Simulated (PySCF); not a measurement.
A geometry optimisation, step by step.

C₄H₇NSi.
Bonds: N1–Si2, Si2–C3, C3–C4 (double), C4–C5, C5–C6 (double), Si2–C6. Hydrogens: H7, H8 on N1; H9 on Si2; H10 on C3; H11 on C4; H12 on C5; H13 on C6.

Computed by this run: PySCF 2.14.0, PBE0-D3(BJ)/def2-SVP geometry optimisation, gas phase; density fitting, grid level 1; the optimiser is geomeTRIC in internal coordinates, started from a GFN2-xTB structure with every atom displaced at random (about 0.01 Å). 6 of its 9 geometries are shown. The frame can shift and turn from step to step; on so coarse a grid that alone can change the energy by a few meV, and forces under 0.02 eV/Å are noise.

Step 0: E = -13612.5883 eV, largest atomic force 4.121 eV/Å
```
atom  x, y, z in Å  |  force x, y, z in eV/Å
N1      2.282    0.433   -0.234   -1.506   0.697  -0.501
Si2     0.793    0.161    0.629   -0.328   0.228  -0.723
C3     -0.624    1.251   -0.018    3.245   1.652   1.240
C4     -1.606    0.488   -0.364   -3.772  -1.087  -1.255
C5     -1.458   -0.961   -0.231    0.801   0.453   0.304
C6     -0.276   -1.351    0.255    0.525  -0.082   0.247
H7      3.091   -0.064    0.025    1.237  -0.717   0.399
H8      2.230    0.539   -1.247    0.011  -0.061   0.261
H9      1.120    0.308    2.071   -0.037  -0.062   0.163
H10    -0.638    2.326   -0.058   -0.158   0.638  -0.101
H11    -2.588    0.861   -0.732    0.479  -0.009   0.091
H12    -2.252   -1.621   -0.498   -0.780  -0.660  -0.297
H13    -0.069   -2.389    0.392    0.281  -0.990   0.172
```

Step 2: E = -13612.8068 eV, largest atomic force 0.244 eV/Å
```
atom  x, y, z in Å  |  force x, y, z in eV/Å
N1      2.238    0.370   -0.427    0.022  -0.069   0.051
Si2     0.823    0.189    0.562   -0.070  -0.056  -0.137
C3     -0.573    1.323    0.037   -0.199  -0.037  -0.065
C4     -1.639    0.547   -0.262    0.034   0.205   0.034
C5     -1.472   -0.921   -0.120    0.177   0.082   0.094
C6     -0.260   -1.335    0.304   -0.103  -0.221  -0.004
H7      3.092   -0.086   -0.122   -0.021   0.030  -0.009
H8      2.115    0.237   -1.427    0.024   0.053   0.041
H9      1.258    0.330    1.985    0.015   0.007  -0.016
H10    -0.615    2.411   -0.036    0.021   0.015  -0.004
H11    -2.603    0.952   -0.592    0.004  -0.011  -0.004
H12    -2.311   -1.589   -0.350    0.051   0.023   0.009
H13    -0.044   -2.397    0.446    0.045  -0.022   0.011
```

Step 3: E = -13612.8101 eV, largest atomic force 0.305 eV/Å
```
atom  x, y, z in Å  |  force x, y, z in eV/Å
N1      2.246    0.371   -0.414   -0.157   0.004  -0.216
Si2     0.815    0.170    0.544    0.078  -0.038  -0.161
C3     -0.576    1.312    0.012    0.050   0.293   0.070
C4     -1.655    0.556   -0.254    0.048  -0.223   0.005
C5     -1.473   -0.912   -0.105   -0.099  -0.106   0.006
C6     -0.262   -1.359    0.290   -0.039   0.229   0.031
H7      3.099   -0.070   -0.096    0.126  -0.047   0.035
H8      2.156    0.272   -1.425    0.038   0.045   0.212
H9      1.255    0.322    1.964   -0.047  -0.002   0.027
H10    -0.601    2.402   -0.066    0.040   0.006   0.006
H11    -2.628    0.959   -0.568    0.084  -0.057   0.023
H12    -2.318   -1.573   -0.315   -0.099  -0.087  -0.026
H13    -0.048   -2.420    0.432   -0.025  -0.017  -0.012
```

Step 5: E = -13612.8176 eV, largest atomic force 0.117 eV/Å
```
atom  x, y, z in Å  |  force x, y, z in eV/Å
N1      2.256    0.370   -0.416   -0.001  -0.054   0.104
Si2     0.817    0.170    0.530    0.020   0.029  -0.047
C3     -0.575    1.316    0.010   -0.028   0.001  -0.003
C4     -1.652    0.549   -0.253    0.023  -0.001   0.023
C5     -1.487   -0.920   -0.100    0.018   0.032  -0.008
C6     -0.271   -1.352    0.288    0.006  -0.089   0.008
H7      3.114   -0.068   -0.094   -0.033   0.026  -0.005
H8      2.182    0.295   -1.423    0.000   0.017  -0.071
H9      1.242    0.312    1.956   -0.017  -0.007   0.005
H10    -0.599    2.405   -0.065   -0.001   0.007  -0.017
H11    -2.623    0.950   -0.565   -0.015   0.021  -0.001
H12    -2.338   -1.582   -0.303    0.023   0.018   0.016
H13    -0.056   -2.413    0.434    0.005  -0.001  -0.003
```

Step 6: E = -13612.8188 eV, largest atomic force 0.053 eV/Å
```
atom  x, y, z in Å  |  force x, y, z in eV/Å
N1      2.259    0.369   -0.412   -0.008  -0.037   0.025
Si2     0.816    0.166    0.523    0.024   0.025  -0.039
C3     -0.574    1.314    0.003    0.002   0.017   0.014
C4     -1.654    0.549   -0.251    0.004  -0.025   0.009
C5     -1.488   -0.920   -0.097   -0.008   0.009  -0.001
C6     -0.271   -1.357    0.282    0.008  -0.021   0.007
H7      3.116   -0.064   -0.085   -0.007   0.013  -0.001
H8      2.196    0.308   -1.423    0.001   0.013  -0.008
H9      1.234    0.307    1.952   -0.019  -0.007   0.005
H10    -0.596    2.403   -0.076   -0.002   0.003  -0.010
H11    -2.628    0.951   -0.555    0.002   0.008   0.000
H12    -2.343   -1.580   -0.291    0.005   0.003   0.004
H13    -0.058   -2.418    0.428   -0.002  -0.001  -0.004
```

Step 8: E = -13612.8197 eV, largest atomic force under 0.02 eV/Å
```
atom  x, y, z in Å  |  force x, y, z in eV/Å
N1      2.268    0.367   -0.405    0.004  -0.008  -0.005
Si2     0.815    0.161    0.510    0.000   0.005   0.000
C3     -0.573    1.312   -0.009    0.006   0.001   0.004
C4     -1.658    0.548   -0.246   -0.002  -0.002  -0.001
C5     -1.494   -0.921   -0.092   -0.004  -0.002   0.001
C6     -0.273   -1.362    0.270    0.002   0.006  -0.002
H7      3.127   -0.055   -0.070    0.002   0.004   0.000
H8      2.225    0.334   -1.418   -0.003   0.002   0.006
H9      1.212    0.295    1.946   -0.002  -0.001   0.001
H10    -0.593    2.400   -0.093   -0.003  -0.001  -0.001
H11    -2.634    0.952   -0.540    0.002   0.000   0.000
H12    -2.353   -1.578   -0.269   -0.001  -0.001  -0.002
H13    -0.061   -2.423    0.417   -0.001  -0.001  -0.001
```

Question: Summarise the path.

Answer: The energy falls by 5.34 kcal/mol from step 0 to step 8; nine tenths of that is first reached at step 2. It falls at every step. The largest force goes from 4.121 to under 0.02 eV/Å. Among the bonds C3=C4 changes most, from 1.291 to 1.348 Å; the atoms move by 0.075 Å rms after alignment.

Question: Follow the three bonds and two angles with the largest change from start to end.

Answer: 
| step | E above end (kcal/mol) | largest force (eV/Å) | C3=C4 (Å) | C5–H12 (Å) | N1–H7 (Å) | Si2–C3–H10 (°) | C3–Si2–C6 (°) |
| --- | --- | --- | --- | --- | --- | --- | --- |
| 0 | 5.34 | 4.121 | 1.291 | 1.067 | 0.985 | 126.6 | 88.3 |
| 1 | 0.72 | 0.782 | 1.359 | 1.102 | 1.022 | 131.3 | 92.4 |
| 2 | 0.30 | 0.244 | 1.351 | 1.097 | 1.016 | 130.6 | 91.3 |
| 3 | 0.22 | 0.305 | 1.344 | 1.093 | 1.012 | 130.1 | 91.8 |
| 4 | 0.11 | 0.290 | 1.345 | 1.095 | 1.013 | 130.6 | 92.3 |
| 5 | 0.05 | 0.117 | 1.348 | 1.097 | 1.015 | 130.1 | 91.7 |
| 6 | 0.02 | 0.053 | 1.348 | 1.097 | 1.014 | 130.1 | 91.8 |
| 7 | 0.00 | 0.021 | 1.348 | 1.096 | 1.014 | 130.2 | 91.9 |
| 8 | 0.00 | under 0.02 | 1.348 | 1.096 | 1.014 | 130.2 | 91.9 |

What follows is the cost of the whole optimisation. The run took 48 s on an Arm Neoverse V1 with one thread, no GPU (shared host), and the process peaked at 0.52 GiB of memory.
